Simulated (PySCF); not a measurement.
Unknown compound

An unknown has the formula C₇H₉FSi. Its calculated NMR data are:

$^{1}$H NMR (600 MHz, computed): δ 6.04 (m, 1H), 6.03 (m, 1H), 5.77 (m, 1H), 4.49 (m, 1H), 3.95 (s, 3H), 1.30 (m, 1H), 0.92 (m, 1H).

$^{13}$C{$^{1}$H} NMR (computed): δ 135.4 (CH2), 125.6 (CH), 100.4 (C), 84.5 (C), 78.7 (CH), 22.1 (CH2), 4.1 (C).

- NMR shieldings at PBE0/pcSseg-1/GIAO
- GFN2-xTB structure
- run in PySCF 2.14
- no relativistic terms, no solvent model, rapidly exchanging positions averaged, single conformer

Chemical shifts δ = σref − σ; $^{1}$H and $^{13}$C against TMS, all at this level.

Q: Which of these isomers gave the spectra?
A. C#C[Si@H]1[C@H](C(=C)C)[C@@H]1F
B. FC1=C/C/C=C\[SiH2]/C=C\1
C. C/C=C\C1=C(F)C=C[SiH2]1
D. C=CC#C[C@@]1([SiH3])C[C@H]1F
E. C=C(F)C(=C)C#CC[SiH3]

A: D. 

1. The formula gives 4 degrees of unsaturation (1 ring in the answer).
2. 7 carbon signals for 7 carbons: no two carbons are equivalent.
3. Carbon types of the structure: 3 × C, 2 × CH, 2 × CH2, leaving 3 H on heteroatoms.
4. δC 135.4: terminal =CH2 carbon; the olefinic region.
5. δC 125.6: alkene CH; an sp2 carbon of a C=C bond.
6. δC 100.4, 84.5: alkyne carbon; the triple bond shields along its axis, which puts it between sp3 and sp2 carbons.
7. δC 78.7, 22.1, 4.1: three-membered-ring carbon.
8. δH 4.49, 1.30, 0.92: hydrogen on a three-membered-ring carbon.

The others: FC1=C/C/C=C\[SiH2]/C=C\1 has carbons computed at 168.3, 161.1, 146.4, 138.3, 127.3, 120.0, 36.0, with a different DEPT pattern; C=C(F)C(=C)C#CC[SiH3] would give 6 signals for carbon-bound and other non-exchanging H, not 7; C#C[Si@H]1[C@H](C(=C)C)[C@@H]1F has carbons computed at 149.3, 120.3, 103.1, 84.8, 84.4, 35.9, 26.1, with a different DEPT pattern; C/C=C\C1=C(F)C=C[SiH2]1 would give 6 signals for carbon-bound and other non-exchanging H, not 7.

Splittings by $^{19}$F in the carbon and heteronuclear signals aren't shown, as no couplings were computed. Shifts are as computed. Against solution values, carbons near 30 ppm lie about +3 ppm off and those near 130 ppm about +5 ppm. Of 1309 compounds with measured shifts, 239 miss one by over three times the rms of a fit or turn the order of signals round; such compounds aren't used in these exercises. Multiplicities follow the n + 1 count of equivalent neighbours, as no J values were calculated; m marks all less simple cases, F and P coupling included.

Run times: 5 timed runs behind this (PBE0/pcSseg-1 NMR shielding; inputs of 18 atoms) took 42 to 93 s of wall time each (median 70 s), on one thread of Arm Neoverse N1 or Arm Neoverse V1. The hosts were shared, so the times are rough.
